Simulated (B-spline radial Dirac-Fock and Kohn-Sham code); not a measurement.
# Binding energies of Th¹⁸⁺

System: thorium as Th¹⁸⁺, configuration [Xe] 4f14 5d4; nuclear rms radius 5.7848 fm (A = 232).

Model: ΔSCF Dirac-Fock with Breit, self-energy and vacuum polarisation, finite nucleus, configuration average. Program: a B-spline atomic structure program. Correlation and solid-state effects are left out. Energies are counted from the vacuum level.

All terms are in eV, carry their sign (relaxation lowers the binding energy) and add up to the binding energy; ⟨r⟩ is the mean radius of the orbital in the initial state.

| subshell | −ε (Koopmans) | relaxation | Breit | QED | binding energy | ⟨r⟩ (bohr) |
| --- | --- | --- | --- | --- | --- | --- |
| K (1s) | 110802.4 | -92.98 | -444.65 | -236.83 | 110027.9 | 0.014 |
| L1 (2s) | 21005.9 | -52.15 | -54.57 | -38.62 | 20860.5 | 0.058 |
| L2 (2p1/2) | 20226.8 | -57.74 | -90.16 | -2.61 | 20076.3 | 0.048 |
| L3 (2p3/2) | 16789.1 | -52.15 | -49.05 | -4.90 | 16683.0 | 0.057 |
| M1 (3s) | 5613.2 | -25.97 | -10.76 | -9.10 | 5567.4 | 0.152 |
| M2 (3p1/2) | 5260.7 | -27.46 | -18.15 | -0.88 | 5214.2 | 0.143 |
| M3 (3p3/2) | 4464.2 | -24.45 | -9.21 | -1.30 | 4429.2 | 0.161 |
| M4 (3d3/2) | 3905.1 | -27.96 | -8.02 | 0.64 | 3869.7 | 0.139 |
| M5 (3d5/2) | 3742.8 | -26.95 | -5.30 | 0.23 | 3710.8 | 0.144 |
| N1 (4s) | 1716.8 | -8.21 | -2.52 | -2.40 | 1703.6 | 0.331 |
| N2 (4p1/2) | 1557.7 | -8.33 | -4.30 | -0.18 | 1544.9 | 0.330 |
| N3 (4p3/2) | 1348.9 | -6.90 | -1.92 | -0.30 | 1339.8 | 0.364 |
| N4 (4d3/2) | 1092.9 | -7.19 | -1.40 | 0.19 | 1084.5 | 0.362 |
| N5 (4d5/2) | 1053.9 | -6.76 | -0.75 | 0.09 | 1046.4 | 0.372 |
| N6 (4f5/2) | 718.2 | -7.40 | -0.09 | 0.16 | 710.9 | 0.362 |
| N7 (4f7/2) | 708.3 | -7.17 | 0.20 | 0.13 | 701.5 | 0.367 |
| O1 (5s) | 642.1 | -1.19 | -0.65 | -0.62 | 639.6 | 0.681 |
| O2 (5p1/2) | 575.0 | -1.16 | -1.05 | -0.04 | 572.7 | 0.703 |
| O3 (5p3/2) | 521.7 | -0.89 | -0.45 | -0.07 | 520.3 | 0.764 |
| O4,5 (5d) | 419.8 | -0.69 | -0.19 | 0.04 | 418.9 | 0.842 |

For the deepest level, K (1s), the Breit terms make up -0.404 % of the binding energy, QED -0.215 % and orbital relaxation -0.085 %.

Spin-orbit splittings: 2p 3393.3 eV, 3p 785.0 eV, 3d 158.9 eV, 4p 205.1 eV, 4d 38.07 eV, 4f 9.42 eV, 5p 52.40 eV.

Going to the tabulated ground configuration of the next ion removes an electron from O4,5 (5d), computed at 418.9 eV. NIST lists 424 ± 3 eV as the ionisation energy of this species (theoretical), +5.06 eV from the computed value. Where a p, d or f shell is open in either ion the computed value averages over both j values and all terms, while the table refers to the lowest levels; that difference holds spin-orbit splitting (largest in heavy or highly charged ions), term energies where several electrons share open shells, and correlation, and it can reach 10 % or more.
